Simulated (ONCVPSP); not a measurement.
## BLYP ONCV dataset for Cu, fully relativistic all-electron reference.

The input file (ONCVPSP 4.0.1):

```
# ATOM AND REFERENCE CONFIGURATION
# atsym  z   nc   nv     iexc    psfile
  Cu 29.00    3    4  -106131      upf
#
#   n    l    f
    1    0    2.00
    2    0    2.00
    2    1    6.00
    3    0    2.00
    3    1    6.00
    3    2   10.00
    4    0    1.00
#
# PSEUDOPOTENTIAL AND OPTIMIZATION
# lmax
    2
#
#   l,   rc,      ep,       ncon, nbas, qcut
    0    1.25    0.00    3    6    9.70
    1    0.70    0.00    3    6   12.30
    2    1.45    0.00    4    9    9.00
#
# LOCAL POTENTIAL
# lloc, lpopt,  rc(5),   dvloc0
    4    5    0.45    0.00
#
# VANDERBILT-KLEINMAN-BYLANDER PROJECTORs
# l, nproj, debl
    0    2    3.80
    1    1    3.10
    2    2    1.60
#
# MODEL CORE CHARGE
# icmod, fcfact, rcfact
    0    0.00    0.00
#
# LOG DERIVATIVE ANALYSIS
# epsh1, epsh2, depsh
   -6.00    5.00    0.04
#
# OUTPUT GRID
# rlmax, drl
    6.00    0.01
#
# TEST CONFIGURATIONS
# ncnf
    4
# nvcnf
#   n    l    f
    4
    3    0    2.00
    3    1    6.00
    3    2   10.00
    4    0    0.00
#
    4
    3    0    2.00
    3    1    6.00
    3    2    9.00
    4    0    0.00
#
    4
    3    0    2.00
    3    1    6.00
    3    2    8.00
    4    0    0.00
#
    4
    3    0    2.00
    3    1    6.00
    3    2    9.00
    4    0    1.00
#
```

Command:

```bash
oncvpspr.x < Cu.dat > Cu.out
```

Output (shortened: citation, most of the input echo, consistency checks and plot data are left out):

```
ONCVPSP  (Optimized Norm-Conservinng Vanderbilt PSeudopotential)
relativistic version 4.0.1

#   n    l    f        energy (Ha)
    1    0    2.00    -3.2528878D+02
    2    0    2.00    -3.9040089D+01
    2    1    6.00    -3.3454809D+01    -3.4208748D+01
    3    0    2.00    -4.2065403D+00
    3    1    6.00    -2.6148583D+00    -2.7100734D+00
    3    2   10.00    -1.8013047D-01    -1.9007059D-01
    4    0    1.00    -1.7091218D-01

Reference configufation results
  iterations    42
  all-electron total energy (Ha)   -1.65526181D+03

Begin loop to  construct optimized pseudo wave functions
and semi-local pseudopoentials for all angular momenta

Calculating optimized projector #   1

 for l=   0

    Fraction of norm inside rc  0.959058
    Optimizing pswf for qcut=   9.71 a_B^-1,  ecut=  47.11 Ha
    Residual kinetic energy error=  2.86D-06 Ha

    Energy error per electron        Cutoff
         Ha          eV             Ha
         0.01000     0.27211       12.35
         0.00100     0.02721       28.59
         0.00010     0.00272       36.59
         0.00001     0.00027       42.63

Calculating optimized projector #   2

 for l=   0

    Fraction of norm inside rc  0.035963
    Optimizing pswf for qcut=   9.71 a_B^-1,  ecut=  47.11 Ha
    Residual kinetic energy error=  1.04D-06 Ha

    Energy error per electron        Cutoff
         Ha          eV             Ha
         0.01000     0.27211        8.70
         0.00100     0.02721       20.88
         0.00010     0.00272       33.74
         0.00001     0.00027       41.09

Calculating optimized projector #   1

 for l=   1

    Fraction of norm inside rc  0.483172
    Optimizing pswf for qcut=  12.32 a_B^-1,  ecut=  75.88 Ha
    Residual kinetic energy error=  6.58D-04 Ha

    Energy error per electron        Cutoff
         Ha          eV             Ha
         0.01000     0.27211       33.16
         0.00100     0.02721       70.02
         0.00010     0.00272      215.06

Calculating optimized projector #   1

 for l=   1

    Fraction of norm inside rc  0.497466
    Optimizing pswf for qcut=  12.32 a_B^-1,  ecut=  75.88 Ha
    Residual kinetic energy error=  6.37D-04 Ha

    Energy error per electron        Cutoff
         Ha          eV             Ha
         0.01000     0.27211       34.07
         0.00100     0.02721       69.17
         0.00010     0.00272      215.87

   Wellstate for l =  2  n =  5 kap= -3
     eigenvalue =   1.4199
     asymptotic potential =   1.9199
     half-point radius =  4.4254

Calculating optimized projector #   1

 for l=   2

    Fraction of norm inside rc  0.797287
    Optimizing pswf for qcut=   8.99 a_B^-1,  ecut=  40.44 Ha
    Residual kinetic energy error=  5.62D-04 Ha

    Energy error per electron        Cutoff
         Ha          eV             Ha
         0.01000     0.27211       33.23
         0.00100     0.02721       38.93
         0.00010     0.00272      128.02
         0.00001     0.00027      228.55

Calculating optimized projector #   2

 for l=   2

    Fraction of norm inside rc  0.062782
    Optimizing pswf for qcut=   8.99 a_B^-1,  ecut=  40.44 Ha
    Residual kinetic energy error=  5.22D-04 Ha

    Energy error per electron        Cutoff
         Ha          eV             Ha
         0.01000     0.27211       31.69
         0.00100     0.02721       38.55
         0.00010     0.00272       65.23
         0.00001     0.00027      169.57

   Wellstate for l =  2  n =  5 kap=  2
     eigenvalue =   1.4099

Calculating optimized projector #   1

 for l=   2

    Fraction of norm inside rc  0.803151
    Optimizing pswf for qcut=   8.99 a_B^-1,  ecut=  40.44 Ha
    Residual kinetic energy error=  5.75D-04 Ha

    Energy error per electron        Cutoff
         Ha          eV             Ha
         0.01000     0.27211       33.27
         0.00100     0.02721       38.99
         0.00010     0.00272      128.27
         0.00001     0.00027      203.10

Calculating optimized projector #   2

 for l=   2

    Fraction of norm inside rc  0.062536
    Optimizing pswf for qcut=   8.99 a_B^-1,  ecut=  40.44 Ha
    Residual kinetic energy error=  5.31D-04 Ha

    Energy error per electron        Cutoff
         Ha          eV             Ha
         0.01000     0.27211       31.73
         0.00100     0.02721       38.59
         0.00010     0.00272       65.96
         0.00001     0.00027      170.01

Construct Vanderbilt / Kleinmman-Bylander projectors

B matrix Hermiticity error, ll=  0  kap= -1
   1   2    4.1974D-04

  Orthonormal projector coefficients  3.3749E+01  2.6015E+00

B matrix Hermiticity error, ll=  2  kap= -3
   1   2   -1.4543D-04

  Orthonormal projector coefficients -1.2990E+01 -5.3272E+00

B matrix Hermiticity error, ll=  2  kap=  2
   1   2   -1.4680D-04

  Orthonormal projector coefficients -1.2914E+01 -5.3411E+00

 Orthonormal scalar projector coefficients, l =  1
  1.8178E+01  8.2803E-04

 Orthonormal spin-orbit projector coefficients, l =  1
  1.9849E-01 -1.5167E-01

 Orthonormal scalar projector coefficients, l =  2
 -1.2960E+01 -5.3328E+00 -5.3785E-05 -4.4318E-07

 Orthonormal spin-orbit projector coefficients, l =  2
 -4.5717E-02  1.2567E-02  8.3603E-03 -1.5243E-04

Pseudoatom total energy -188.615015

Diagnostic tests using Vanderbilt-Kleinman-Bylander pseudopotentials
  relativistic with J = L +/- 1/2 projectors

   l  kap   rcore       rmatch      e in        delta e    norm test   slope test

   0  -1   1.2513936   1.2893886  -4.2065403   0.0000090   1.0002239   1.0002026
   0  -1   1.2513936   1.2893886  -0.1709122   0.0000059   1.0000537   1.0000346

   1  -2   0.7004704   0.7217382  -2.6148583  -0.0000957   0.9999983   1.0002755
   1   1   0.7004704   0.7217382  -2.7100734   0.0001748   1.0000116   1.0000751

   2  -3   1.4532604   1.4973846  -0.1801305  -0.0000064   1.0001236   1.0001436
   2   2   1.4532604   1.4973846  -0.1900706  -0.0000000   1.0001343   1.0001169
   2  -3   1.4532604   1.4973846   1.4198695   0.0000174   1.0002792   1.0002792
   2   2   1.4532604   1.4973846   1.4184496   0.0000215   1.0002759   1.0002759

Diagnostic tests using Vanderbilt-Kleinman-Bylander pseudopotentials
  relativistic with scalar and spin-orbit non-local projectors

   l  kap   rcore       rmatch      e in        delta e    norm test   slope test

   0  -1   1.2513936   1.2893886  -4.2065403   0.0000090   1.0002239   1.0002026
   0  -1   1.2513936   1.2893886  -0.1709122   0.0000059   1.0000537   1.0000346

   1  -2   0.7004704   0.7217382  -2.6148583  -0.0002445   0.9999935   1.0001316
   1   1   0.7004704   0.7217382  -2.7100734   0.0000220   1.0000075   0.9999436

   2  -3   1.4532604   1.4973846  -0.1801305   0.0000137   1.0001123   1.0001652
   2   2   1.4532604   1.4973846  -0.1900706   0.0000203   1.0001227   1.0001374
   2  -3   1.4532604   1.4973846   1.4198695   0.0000568   1.0002827   1.0002827
   2   2   1.4532604   1.4973846   1.4184496   0.0000607   1.0002796   1.0002796

Ghost test for J = L + 1/2

 Testing for bound ghosts
   n   l    E NL Schr. Eq   E Basis Diag.   E Cutoff

   1   0       -4.206531       -4.206050     82.11
   2   0       -0.170906       -0.001908     82.11

   2   1       -2.614954       -2.596197    199.80

   3   2       -0.180137       -0.176633    209.95

 Testing for highly-localized positive-energy ghosts
       l    <radius>/rc     E Basis Diag.   E Cutoff

       0        0.368307        5.104257     82.11  WARNING - GHOST(+)

Ghost test for J = L - 1/2

 Testing for bound ghosts
   n   l    E NL Schr. Eq   E Basis Diag.   E Cutoff

   1   0       -4.206531       -4.206050     82.11
   2   0       -0.170906       -0.001908     82.11

   2   1       -2.709899       -2.693120    199.80

   3   2       -0.190071       -0.186819    209.95

 Testing for highly-localized positive-energy ghosts
       l    <radius>/rc     E Basis Diag.   E Cutoff

       0        0.368307        5.104257     82.11  WARNING - GHOST(+)

Test configuration 0

   n   l kap    f        eae           eps        diff
   1   0  -1  2.0000 -325.28877760
   2   0  -1  2.0000  -39.04008853
   2   1  -2  4.0000  -33.45480868
   2   1   1  2.0000  -34.20874799
   3   0  -1  2.0000   -4.20654034   -4.20653136    8.98E-06
   3   1  -2  4.0000   -2.61485827   -2.61495395   -9.57E-05
   3   1   1  2.0000   -2.71007340   -2.70989858    1.75E-04
   3   2  -3  6.0000   -0.18013047   -0.18013686   -6.39E-06
   3   2   2  4.0000   -0.19007059   -0.19007060   -9.83E-09
   4   0  -1  1.0000   -0.17091218   -0.17090625    5.92E-06

    Total energies and differences
      AE_ref= -1.65526181E+03  AE_tst= -1.65526181E+03  dif=  0.00E+00
      PS_ref= -1.88615015E+02  PS_tst= -1.88615015E+02  dif=  2.89E-11
      PSP excitation error= -2.89E-11

Test configuration 1

   n   l kap    f        eae           eps        diff
   1   0  -1  2.0000 -325.61008564
   2   0  -1  2.0000  -39.35184617
   2   1  -2  4.0000  -33.76736039
   2   1   1  2.0000  -34.52139654
   3   0  -1  2.0000   -4.52681764   -4.52666318    1.54E-04
   3   1  -2  4.0000   -2.93627143   -2.93586516    4.06E-04
   3   1   1  2.0000   -3.03119334   -3.03062635    5.67E-04
   3   2  -3  6.0000   -0.50024366   -0.50075043   -5.07E-04
   3   2   2  4.0000   -0.51029074   -0.51083102   -5.40E-04
   4   0  -1  0.0000   -0.44503117   -0.44503117    0.00E+00

    Total energies and differences
      AE_ref= -1.65526181E+03  AE_tst= -1.65495756E+03  dif=  3.04E-01
      PS_ref= -1.88615015E+02  PS_tst= -1.88311111E+02  dif=  3.04E-01
      PSP excitation error=  3.39E-04

Test configuration 2

   n   l kap    f        eae           eps        diff
   1   0  -1  2.0000 -326.23444441
   2   0  -1  2.0000  -39.98849957
   2   1  -2  4.0000  -34.40264782
   2   1   1  2.0000  -35.15652918
   3   0  -1  2.0000   -5.14829364   -5.14776582    5.28E-04
   3   1  -2  4.0000   -3.55242372   -3.55226231    1.61E-04
   3   1   1  2.0000   -3.64843760   -3.64796219    4.75E-04
   3   2  -3  5.4000   -1.08538888   -1.08366774    1.72E-03
   3   2   2  3.6000   -1.09643353   -1.09467442    1.76E-03
   4   0  -1  0.0000   -0.83235259   -0.83235259    0.00E+00

    Total energies and differences
      AE_ref= -1.65526181E+03  AE_tst= -1.65417184E+03  dif=  1.09E+00
      PS_ref= -1.88615015E+02  PS_tst= -1.87525497E+02  dif=  1.09E+00
      PSP excitation error=  4.50E-04

Test configuration 3

psatom_r: WARNING lschvkbb convergence error n,l,kap,iter=   3   2  -3

ea(ii),et,emin,emax -1.801369E-01 -1.981505E-01 -1.981505E-01 -1.981505E-01

psatom_r: WARNING lschvkbb convergence error n,l,kap,iter=   1   0  -1

ea(ii),et,emin,emax -4.230404E+00 -3.807364E+00 -3.807364E+00 -3.807364E+00

psatom_r: WARNING lschvkbb convergence error n,l,kap,iter=   2   1  -2

ea(ii),et,emin,emax -2.638224E+00 -2.374402E+00 -2.374402E+00 -2.374402E+00

psatom_r: WARNING lschvkbb convergence error n,l,kap,iter=   3   2  -3

ea(ii),et,emin,emax -1.801369E-01 -1.621232E-01 -1.621232E-01 -1.621232E-01

psatom_r: WARNING lschvkbb convergence error n,l,kap,iter=   2   0  -1

ea(ii),et,emin,emax -1.816814E-01 -1.635132E-01 -1.635132E-01 -1.635132E-01
run_config_r: WARNING for fully non-local PS atom,
 WARNING no output for configuration 4

Test configuration 4

   n   l kap    f        eae           eps        diff
   1   0  -1  2.0000 -325.82665121
   2   0  -1  2.0000  -39.59194627
   2   1  -2  4.0000  -34.00519549
   2   1   1  2.0000  -34.75896328
   3   0  -1  2.0000   -4.74557360   -4.74390428    1.67E-03
   3   1  -2  4.0000   -3.14941353   -3.14862228    7.91E-04
   3   1   1  2.0000   -3.24555967   -3.24433002    1.23E-03
   3   2  -3  5.4000   -0.68730855   -0.68448717    2.82E-03
   3   2   2  3.6000   -0.69821724   -0.69532028    2.90E-03
   4   0  -1  1.0000   -0.50390493   -0.50458772   -6.83E-04

    Total energies and differences
      AE_ref= -1.65526181E+03  AE_tst= -1.65483729E+03  dif=  4.25E-01
      PS_ref= -1.88615015E+02  PS_tst= -1.88191557E+02  dif=  4.23E-01
      PSP excitation error=  1.06E-03
```

The run took about 4 s on one core of a shared server CPU.
